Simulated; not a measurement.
Reactions of `C=CCCCCCCCC`.

Program: an electronic-structure code. Geometries: PBE0-D4/def2-TZVP. ΔE: electronic, gas phase. CCSD(T)/CBS is the MP2 limit (def2-TZVPP, def2-QZVPP) plus CCSD(T) − MP2 in def2-TZVPP, frozen cores. This one scheme is used for every species. Functionals use def2-TZVPP. Each species was taken in one conformer, which may not be the lowest.

| reaction | CCSD(T)/CBS(def2) (eV) |
| --- | --- |
| `C=CCCCCCCCC` + `CCCCCC` → `C=CCCCCCCCCCC` + `CCCC` | -0.13 |
| `C=CCCCCCCCC` → `CC(C)(C)/C=C/C(C)(C)C` | ? |
| `C=CCCCCCCCC` + `CCCCC` → `C=CCCCCCCCCCC` + propane | -0.10 |
| `C=CCCCCCCCC` + H₂ → `CCCCCCCC` + ethylene | ? |
| `C=CCCCCCCCC` + H₂S → `C=CCCS` + `CCCCCC` | 0.01 |
| `C=CCCCCCCCC` + H₂ → `C=CCCCC` + `CCCC` | -0.76 |
| `C=CCCCCCCCC` + `CCCCCS` → `CCCCCSCCCCC` + `C=CCCC` | -0.14 |
| `C=CCCCCCCCC` + `CCCCO` → `C=COCCCC` + `CCCCCCCC` | -0.01 |
| `C=CCCCCCCCC` + `CCCC` → `CCCCCCCCCCCC` + ethylene | ? |
| `C=CCCCCCCCC` + `C=CCS` → `C=CCSCC` + `C=CCCCCCC` | -0.21 |

**Question.** Fill in the missing values. (Estimate.)

**Answer.** Computed: `C=CCCCCCCCC` → `CC(C)(C)/C=C/C(C)(C)C`: -0.53 eV; `C=CCCCCCCCC` + H₂ → `CCCCCCCC` + ethylene: -0.64 eV; `C=CCCCCCCCC` + `CCCC` → `CCCCCCCCCCCC` + ethylene: +0.03 eV.

Largest T1 diagnostic: 0.011, for `C=COCCCC`.

Wall times of runs on species here: PBE0-D4/def2-TZVP vibrational analysis (8 runs), 0.15 s to 3.7 min each. They ran on 2 to 4 threads of AMD EPYC 7R13 or Arm Neoverse V1 (where recorded), plus one NVIDIA H100 GPU for one of the runs. Some shared hosts and GPUs; development build.
